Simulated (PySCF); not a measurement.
Precursor series Zr OCH3-Br. Gas-phase values, no solvent. One relaxed conformer stands for each flexible species; it need not be the lowest.

These are PySCF 2.14.0 with B3LYP-D3(BJ)/def2-TZVP // r2SCAN-D4/def2-SVP values and carry that method's errors. All candidates: neutral, multiplicity 1. B3LYP has the VWN-RPA correlation part, as in Gaussian. 

```
Quantity         Result
-------------  --------
HOMO           -7.87 eV
LUMO           -1.61 eV
HOMO–LUMO gap   6.26 eV
```

Question: Name which member has these values.
(A) [Zr(OCH3)4]
(B) [Zr(OCH3)(Br)3]
(C) [Zr(OCH3)2(Br)2]
(D) [Zr(OCH3)3(Br)]

Answer: C, [Zr(OCH3)2(Br)2]. The others give [Zr(OCH3)3(Br)]: -7.52 eV, -0.48 eV, 7.04 eV; [Zr(OCH3)4]: -7.28 eV, -0.11 eV, 7.17 eV; [Zr(OCH3)(Br)3]: -8.22 eV, -2.33 eV, 5.88 eV
